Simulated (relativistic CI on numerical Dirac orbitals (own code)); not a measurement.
# Inner-shell lines of Pm LVIII

Method of calculation: Dirac-Coulomb-Breit CI, orbitals from a KLI potential per configuration, QED by a radiative potential, unscaled Slater integrals (own radial code, finite nucleus).

CI space: 1s2 2s2, 1s 2s2 2p, 1s 2s2 3p, 1s2 2s 2p, 1s 2s 2p2, 1s 2s 2p 3p. Levels of other configurations are missing.

The table holds the strongest lines. The upper levels have an inner-shell vacancy. Auger decay, open to those above the ionisation limit, is not computed, and radiative decays to configurations outside the model are missing too. Absolute energies can be off by a few tenths of a per cent, so close lines can change order. LS names give the leading component, which can be well under half, for lower levels too. Brackets number the levels in order of energy.

```tsv
λ (Å)	Upper	Lower	A (s⁻¹)	gA (s⁻¹)
0.319548	1s 2s 2p2 5P_2 [11]	1s2 2s 2p 3P°_2 [4]	2.20e+15	1.10e+16
0.31945	1s 2s 2p2 5P_1 [8]	1s2 2s 2p 3P°_1 [3]	4.67e+15	1.40e+16
0.31938	1s 2s 2p2 3D_2 [15]	1s2 2s 2p 1P°_1 [5]	2.62e+15	1.31e+16
0.319323	1s 2s 2p2 3D_3 [13]	1s2 2s 2p 3P°_2 [4]	5.00e+15	3.50e+16
0.319226	1s 2s 2p2 5P_1 [8]	1s2 2s 2p 3P°_0 [2]	2.54e+15	7.61e+15
0.319107	1s 2s 2p2 3D_1 [17]	1s2 2s 2p 1P°_1 [5]	4.54e+15	1.36e+16
0.31908	1s 2s2 2p 3P°_1 [6]	1s2 2s2 1S_0 [1]	5.28e+15	1.58e+16
0.318988	1s 2s 2p2 3P_1 [14]	1s2 2s 2p 3P°_2 [4]	3.76e+15	1.13e+16
0.318781	1s 2s 2p2 3D_2 [15]	1s2 2s 2p 3P°_2 [4]	1.44e+15	7.19e+15
0.318731	1s 2s 2p2 1D_2 [19]	1s2 2s 2p 1P°_1 [5]	2.62e+15	1.31e+16
0.31856	1s 2s 2p2 3P_0 [9]	1s2 2s 2p 3P°_1 [3]	9.23e+15	9.23e+15
0.318134	1s 2s 2p2 1D_2 [19]	1s2 2s 2p 3P°_2 [4]	1.83e+15	9.17e+15
0.314173	1s 2s 2p2 5P_3 [20]	1s2 2s 2p 3P°_2 [4]	3.21e+15	2.25e+16
0.31417	1s 2s 2p2 3P_1 [14]	1s2 2s 2p 3P°_1 [3]	2.99e+15	8.98e+15
0.313969	1s 2s 2p2 3D_2 [15]	1s2 2s 2p 3P°_1 [3]	7.92e+15	3.96e+16
0.313954	1s 2s 2p2 3P_1 [14]	1s2 2s 2p 3P°_0 [2]	7.43e+15	2.23e+16
0.313725	1s 2s 2p2 3P_0 [16]	1s2 2s 2p 3P°_1 [3]	1.02e+16	1.02e+16
0.313705	1s 2s 2p2 3D_1 [17]	1s2 2s 2p 3P°_1 [3]	6.20e+15	1.86e+16
0.313664	1s 2s 2p2 1P_1 [23]	1s2 2s 2p 1P°_1 [5]	1.45e+16	4.35e+16
0.313561	1s 2s 2p2 3P_2 [21]	1s2 2s 2p 3P°_2 [4]	1.32e+16	6.59e+16
0.31354	1s 2s2 2p 1P°_1 [12]	1s2 2s2 1S_0 [1]	1.08e+16	3.25e+16
0.313489	1s 2s 2p2 3D_1 [17]	1s2 2s 2p 3P°_0 [2]	3.03e+15	9.10e+15
0.313475	1s 2s 2p2 3P_2 [24]	1s2 2s 2p 1P°_1 [5]	3.28e+15	1.64e+16
0.313342	1s 2s 2p2 1D_2 [19]	1s2 2s 2p 3P°_1 [3]	2.46e+15	1.23e+16
0.313327	1s 2s 2p2 3S_1 [22]	1s2 2s 2p 3P°_2 [4]	7.10e+15	2.13e+16
0.313101	1s 2s 2p2 1S_0 [25]	1s2 2s 2p 1P°_1 [5]	7.03e+15	7.03e+15
0.269975	1s 2s 2p 3p 3D_3 [45]	1s2 2s 2p 3P°_2 [4]	1.18e+15	8.23e+15
0.269001	1s 2s 2p 3p 3D_2 [39]	1s2 2s 2p 3P°_1 [3]	1.49e+15	7.44e+15
0.268974	1s 2s 2p 3p 3D_1 [40]	1s2 2s 2p 3P°_1 [3]	2.29e+15	6.86e+15
0.268898	1s 2s 2p 3p 3D_1 [37]	1s2 2s 2p 3P°_0 [2]	2.24e+15	6.72e+15
0.268878	1s 2s 2p 3p 3P_2 [53]	1s2 2s 2p 3P°_2 [4]	1.50e+15	7.50e+15
0.268822	1s 2s 2p 3p 3D_3 [54]	1s2 2s 2p 3P°_2 [4]	1.33e+15	9.33e+15
0.268773	1s 2s 2p 3p 3S_1 [55]	1s2 2s 2p 3P°_2 [4]	2.58e+15	7.74e+15
0.26841	1s 2s2 3p 1P°_1 [35]	1s2 2s2 1S_0 [1]	2.84e+15	8.53e+15
0.2684	1s 2s 2p 3p 3D_2 [43]	1s2 2s 2p 3P°_1 [3]	1.30e+15	6.48e+15
```

Timing: the calculation behind this took 0.39 s of wall time on one thread (processor not recorded).
